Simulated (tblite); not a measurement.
Species: C5H8F2SSi.
Geometry (GFN2-xTB, Å), atoms numbered from 1 in this order:
```
atom  x, y, z in Å
F1    -0.8152    3.1322   -0.0878
C2    -0.7719    1.8285    0.2547
C3    -1.5805    0.9528   -0.3224
C4    -1.5933   -0.4951    0.0017
F5    -2.7354   -1.0680   -0.5331
Si6   -0.0479   -1.4204   -0.7075
C7     1.4566   -0.9137    0.3473
C8     1.6907    0.5853    0.4687
S9     0.4334    1.4460    1.4950
H10   -2.2601    1.2797   -1.0966
H11   -1.6636   -0.6439    1.0860
H12   -0.2984   -2.8531   -0.5692
H13    0.1187   -0.9970   -2.1003
H14    2.3557   -1.3575   -0.0849
H15    1.3630   -1.3292    1.3526
H16    2.6288    0.7866    0.9873
H17    1.7126    1.0788   -0.5014
```

Calculated harmonic vibrations of the isolated species, GFN2-xTB (tblite), most abundant isotopes, no scaling. This tight-binding method is rough: wavenumbers can miss measured ones by several per cent, in bad cases by 10 to 20. Modes of hydrogen on silicon can be 10 to 20 % off. One conformer, not necessarily the lowest.

Harmonic wavenumbers (cm⁻¹): 73.7, 92.5, 130.1, 177.9, 215.7, 247.0, 289.0, 327.5, 360.2, 400.2, 463.5, 476.1, 508.2, 570.2, 617.9, 665.0, 680.2, 698.8, 706.8, 749.5, 802.0, 821.2, 891.1, 1002.0, 1053.6, 1068.3, 1091.2, 1107.6, 1142.5, 1164.9, 1208.4, 1258.6, 1273.5, 1293.5, 1441.1, 1461.5, 1686.1, 2261.3, 2297.0, 2895.3, 2968.7, 2980.2, 2986.9, 2998.1, 3083.2.

A = 1437, B = 1039, C = 688.8 MHz; mass 166.008 u (most abundant isotopes); point group C1, symmetry number 1.

**Question.** What is the zero-point energy?

**Answer.** Half the sum of the wavenumbers: 25344 cm⁻¹ = 72.46 kcal/mol.

**Question.** What is S at 298.15 K and 1 bar for an ideal gas of classical rigid rotors and harmonic oscillators?

**Answer.** Translation 41.26, rotation 30.13, vibration 27.28: S = 98.7 cal/(mol K).

**Question.** And Cp and H(298.15 K) − H(0)?

**Answer.** Cp = 40.42 cal/(mol K), of which vibrations give 32.47 (their classical limit is 45 R = 89.4); H(298.15 K) − H(0) = 7.00 kcal/mol without the zero-point energy, 4.63 from vibrations.

**Question.** Which modes carry the vibrational entropy at 298.15 K?

**Answer.** 73.7 cm⁻¹: 4.05; 92.5 cm⁻¹: 3.61; 130.1 cm⁻¹: 2.94; 177.9 cm⁻¹: 2.35; 215.7 cm⁻¹: 1.99; 247.0 cm⁻¹: 1.75 cal/(mol K); the other 39 give 10.58 together.

**Question.** What must be added to the electronic energy to get the Gibbs energy at 298.15 K and 1 bar?

**Answer.** ZPE + [H(298.15 K) − H(0)] − T·S = 72.46 + 7.00 − 29.42 = 50.04 kcal/mol.

Hindered rotation and anharmonicity are outside this model. Other conformers, if any are populated, would add a mixing term that is left out. The structure is chiral; the term R ln 2 for an equal mix with its mirror image is left out.

Hardware: one thread, Arm Neoverse N1 (aarch64), shared host with 64 logical CPUs at a one-minute load of 63. Cost: 1.3 s. The figure is for the frequency step alone.
